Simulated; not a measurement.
Reaction (redistribution): `B[O][AlH][NH2]` + `CBCS` → `B[O][AlH][CH2]S` + `CBN`

Calculated with an electronic-structure code (gas phase, PBE0-D4/def2-TZVP geometries, no zero-point term in ΔE). CBS: MP2 limit from def2 TZ/QZ plus the TZ coupled-cluster correction, frozen cores. DFT in def2-TZVPP. B3LYP here is the variant with VWN-RPA as its local correlation; programs differ in this. Each species was taken in one conformer, which may not be the lowest. Close contacts that the SMILES don't draw, and that count in the energies: S···B 2.15 Å in `CBCS`.

| level | ΔE (kJ/mol) | difference from CCSD(T)/CBS |
| --- | --- | --- |
| PBE-D4 | -17.3 | 1.3 |
| r2SCAN-D4 | -14.8 | 3.8 |
| PBE0-D4 | -19.5 | -0.9 |
| B3LYP-D4 | -26.8 | -8.2 |
| ωB97X-V | -24.1 | -5.5 |
| ωB97M-V | -22.3 | -3.7 |
| B2PLYP | -23.1 | -4.5 |
| PBE | -18.5 | 0.1 |
| r2SCAN | -14.9 | 3.7 |
| PBE0 | -20.3 | -1.7 |
| B3LYP | -28.9 | -10.3 |
| HF/def2-TZVPP | -42.1 | -23.5 |
| MP2/def2-TZVPP | -11.4 | 7.2 |
| SCS-MP2/def2-TZVPP | -17.2 | 1.4 |
| CCSD/def2-TZVPP | -22.2 | -3.6 |
| CCSD(T)/def2-TZVPP | -18.1 | 0.5 |
| HF/def2-QZVPP | -42.0 | -23.4 |
| MP2/def2-QZVPP | -11.6 | 7.0 |
| SCS-MP2/def2-QZVPP | -17.6 | 1.0 |
| HF/CBS(def2) | -42.0 | -23.4 |
| MP2/CBS(def2) | -11.8 | 6.8 |
| CCSD/CBS(def2) | -22.7 | -4.1 |
| CCSD(T)/CBS | -18.6 | 0 |

Largest T1 diagnostic among the species: 0.013.

In def2-TZVPP, CCSD(T) changes the Hartree–Fock value by +24.0 kJ/mol (the triples alone add +4.1 kJ/mol) and MP2 changes it by +30.8 kJ/mol.

CCSD(T)/CBS has its own doubt, a few kJ/mol and more with outer-core shells, so smaller differences from it don't rank the levels.

Wall times of runs on species here (9 to 11 atoms): PBE-D4/def2-TZVPP single point (4 runs), 1.9 to 5.5 s each on 2 to 4 threads; r2SCAN-D4/def2-TZVPP single point (4 runs), 3.5 to 9.5 s each on 2 to 4 threads; MP2/def2-QZVPP single point (4 runs), 12 to 42 s each on 2 to 4 threads; PBE0-D4/def2-TZVP vibrational analysis (3 runs), 65 s to 3.7 min each on 2 threads. They ran on Arm Neoverse V1 or Arm Neoverse V2 (where recorded). Some hosts were shared, and the program was a development build.
